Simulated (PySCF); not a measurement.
FH5InNO2, neutral, multiplicity 1. Atoms are numbered in the order given.

```xyz
10

In    -0.0416     0.1102     0.1710
F      1.8107     0.7806    -0.0732
O     -0.2899    -1.6166     1.1715
H     -0.5788    -1.4873     2.0841
O     -1.4821     1.4862    -0.0990
H     -1.0715     2.3580    -0.1901
N      0.1373    -1.1586    -1.7395
H     -0.5190    -0.9873    -2.5016
H      0.0379    -2.1282    -1.4294
H      1.0883    -1.0249    -2.0895
```

Geometry: r2SCAN-D4/def2-SVP. The structure was generated by enumeration; whether it is a known compound was not checked. The def2 effective core potentials stand for the cores of In; spin–orbit coupling is left out. Other conformers were not sampled.

Method: r2SCAN-D4/def2-SVP (PySCF).

Frequencies are harmonic and unscaled.

```json
[
 {"mode": "1", "ν (cm⁻¹)": "34", "IR (km/mol)": "2.9", "Raman (Å⁴/amu)": "0.8", "depolarisation": "0.75", "moving atoms (share of kinetic energy)": "N 29 %, F 29 %, H 23 %, O 14 %"},
 {"mode": "2", "ν (cm⁻¹)": "68", "IR (km/mol)": "4.8", "Raman (Å⁴/amu)": "1.1", "depolarisation": "0.74", "moving atoms (share of kinetic energy)": "O 42 %, N 31 %, H 20 %"},
 {"mode": "3", "ν (cm⁻¹)": "101", "IR (km/mol)": "18.5", "Raman (Å⁴/amu)": "2.5", "depolarisation": "0.75", "moving atoms (share of kinetic energy)": "O 50 %, H 37 %, In 12 %"},
 {"mode": "4", "ν (cm⁻¹)": "118", "IR (km/mol)": "23.9", "Raman (Å⁴/amu)": "1.4", "depolarisation": "0.74", "moving atoms (share of kinetic energy)": "F 54 %, O 27 %, In 11 %"},
 {"mode": "5", "ν (cm⁻¹)": "148", "IR (km/mol)": "72.8", "Raman (Å⁴/amu)": "0.6", "depolarisation": "0.61", "moving atoms (share of kinetic energy)": "O 45 %, F 21 %, In 18 %, H 14 %"},
 {"mode": "6", "ν (cm⁻¹)": "161", "IR (km/mol)": "87.4", "Raman (Å⁴/amu)": "0.8", "depolarisation": "0.71", "moving atoms (share of kinetic energy)": "H 52 %, O 36 %"},
 {"mode": "7", "ν (cm⁻¹)": "166", "IR (km/mol)": "2.0", "Raman (Å⁴/amu)": "0.1", "depolarisation": "0.75", "moving atoms (share of kinetic energy)": "H 98 %"},
 {"mode": "8", "ν (cm⁻¹)": "227", "IR (km/mol)": "83.4", "Raman (Å⁴/amu)": "0.5", "depolarisation": "0.68", "moving atoms (share of kinetic energy)": "H 93 %"},
 {"mode": "9", "ν (cm⁻¹)": "345", "IR (km/mol)": "15.7", "Raman (Å⁴/amu)": "1.8", "depolarisation": "0.11", "moving atoms (share of kinetic energy)": "N 68 %, H 19 %, In 12 %"},
 {"mode": "10", "ν (cm⁻¹)": "549", "IR (km/mol)": "15.3", "Raman (Å⁴/amu)": "2.3", "depolarisation": "0.48", "moving atoms (share of kinetic energy)": "H 76 %, N 14 %"},
 {"mode": "11", "ν (cm⁻¹)": "559", "IR (km/mol)": "10.6", "Raman (Å⁴/amu)": "19.3", "depolarisation": "0.04", "moving atoms (share of kinetic energy)": "F 48 %, O 38 %, H 11 %"},
 {"mode": "12", "ν (cm⁻¹)": "574", "IR (km/mol)": "12.5", "Raman (Å⁴/amu)": "4.4", "depolarisation": "0.14", "moving atoms (share of kinetic energy)": "H 58 %, O 29 %, N 12 %"},
 {"mode": "13", "ν (cm⁻¹)": "592", "IR (km/mol)": "102.4", "Raman (Å⁴/amu)": "3.8", "depolarisation": "0.46", "moving atoms (share of kinetic energy)": "F 37 %, O 27 %, H 17 %, In 16 %"},
 {"mode": "14", "ν (cm⁻¹)": "608", "IR (km/mol)": "119.0", "Raman (Å⁴/amu)": "2.8", "depolarisation": "0.74", "moving atoms (share of kinetic energy)": "O 75 %, In 19 %"},
 {"mode": "15", "ν (cm⁻¹)": "788", "IR (km/mol)": "78.1", "Raman (Å⁴/amu)": "1.1", "depolarisation": "0.75", "moving atoms (share of kinetic energy)": "H 92 %"},
 {"mode": "16", "ν (cm⁻¹)": "813", "IR (km/mol)": "66.6", "Raman (Å⁴/amu)": "1.8", "depolarisation": "0.69", "moving atoms (share of kinetic energy)": "H 93 %"},
 {"mode": "17", "ν (cm⁻¹)": "1124", "IR (km/mol)": "181.9", "Raman (Å⁴/amu)": "0.2", "depolarisation": "0.69", "moving atoms (share of kinetic energy)": "H 82 %, N 18 %"},
 {"mode": "18", "ν (cm⁻¹)": "1615", "IR (km/mol)": "26.8", "Raman (Å⁴/amu)": "6.9", "depolarisation": "0.75", "moving atoms (share of kinetic energy)": "H 95 %"},
 {"mode": "19", "ν (cm⁻¹)": "1630", "IR (km/mol)": "23.1", "Raman (Å⁴/amu)": "6.0", "depolarisation": "0.74", "moving atoms (share of kinetic energy)": "H 95 %"},
 {"mode": "20", "ν (cm⁻¹)": "3462", "IR (km/mol)": "19.4", "Raman (Å⁴/amu)": "90.3", "depolarisation": "0.00", "moving atoms (share of kinetic energy)": "H 98 %"},
 {"mode": "21", "ν (cm⁻¹)": "3597", "IR (km/mol)": "63.0", "Raman (Å⁴/amu)": "34.1", "depolarisation": "0.74", "moving atoms (share of kinetic energy)": "H 92 %, N 8 %"},
 {"mode": "22", "ν (cm⁻¹)": "3616", "IR (km/mol)": "55.4", "Raman (Å⁴/amu)": "45.7", "depolarisation": "0.71", "moving atoms (share of kinetic energy)": "H 92 %, N 8 %"},
 {"mode": "23", "ν (cm⁻¹)": "3826", "IR (km/mol)": "42.1", "Raman (Å⁴/amu)": "128.4", "depolarisation": "0.24", "moving atoms (share of kinetic energy)": "H 94 %"},
 {"mode": "24", "ν (cm⁻¹)": "3855", "IR (km/mol)": "42.2", "Raman (Å⁴/amu)": "134.8", "depolarisation": "0.25", "moving atoms (share of kinetic energy)": "H 94 %"}
]
```
